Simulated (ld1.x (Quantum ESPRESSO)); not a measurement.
Pb: RRKJ pseudisation with LDA (PZ), fully relativistic reference atom.

Input for ld1.x (Quantum ESPRESSO) 7.5:

```
&input
   title='Pb', zed=82., rel=2, dft='PZ', iswitch=3,
   config='[Xe] 4f14 5d10 6s2 6p2', rel_dist='average',
   nld=5, rlderiv=3.10, eminld=-4.0, emaxld=5.0, deld=0.02
 /
 &inputp
   pseudotype=2, tm=.false., lloc=-1, rcloc=2.20,
   nlcc=.false.,
   file_pseudopw='Pb.UPF', file_wfcaegen='ae.wfc', file_wfcncgen='nc.wfc', file_beta='beta', file_chi='chi'
 /
3
6S  1  0   2.00   0.00  2.00  2.00  0.0
6P  2  1   2.00   0.00  2.85  2.85  0.0
5D  3  2  10.00   0.00  1.45  1.45  0.0
 &test
   configts(1)='5d10 6s2 6p2'
 /
```

Command:

```bash
ld1.x < Pb.in > Pb.out
```

Output (shortened: banner, matrices, multipoles, cross overlaps and the repeated all-electron block are left out):

```
[... start of the log left out ...]
     s(6S/6S) =  1.000000  <r> =   2.3080  <r2> =    6.0561  r(max) =   1.9509
     s(6P/6P) =  1.000000  <r> =   2.9982  <r2> =   10.4642  r(max) =   2.3828
     s(6P/6P) =  1.000000  <r> =   3.4985  <r2> =   14.3025  r(max) =   2.7684

     ------------------------ End of All-electron run ------------------------

     --------------------- Generating NC pseudopotential ---------------------

      Generating local potential from pseudized AE potential:
      Matching radius rcloc =   2.2000

      Local pseudo, rcloc= 2.211 Estimated cut-off energy=     5.13 Ry

     Fully relativistic calculation: |psi|^2

     Wfc 6S LC norm =  0.99989970 SC norm =  0.00009920 missing  0.00000109

     Wfc 6P LC norm =  0.99994314 SC norm =  0.00005665 missing  0.00000020

     Wfc 6P LC norm =  0.99995947 SC norm =  0.00003727 missing  0.00000327

     Wfc 5D LC norm =  0.99967358 SC norm =  0.00032640 missing  0.00000001

     Wfc 5D LC norm =  0.99969622 SC norm =  0.00030364 missing  0.00000014
     Message from routine compute phi:
     negative determinant

      ld=  -0.047644 f2ae  0.918316 faenor  0.384510
           0        1282        1281   98.818096677748585

 %%%%%%%%%%%%%%%%%%%%%%%%%%%%%%%%%%%%%%%%%%%%%%%%%%%%%%%%%%%%%%%%%%%%%%%%%%%%%%
     Error in routine compute_chi (1):
     n is too large
 %%%%%%%%%%%%%%%%%%%%%%%%%%%%%%%%%%%%%%%%%%%%%%%%%%%%%%%%%%%%%%%%%%%%%%%%%%%%%%

     stopping ...
```

The run stopped because the Bessel-function wave could not be built (negative determinant in compute_phi), and the routine for χ then failed on it.

The run took about 0.15 s on one core of a shared server CPU.
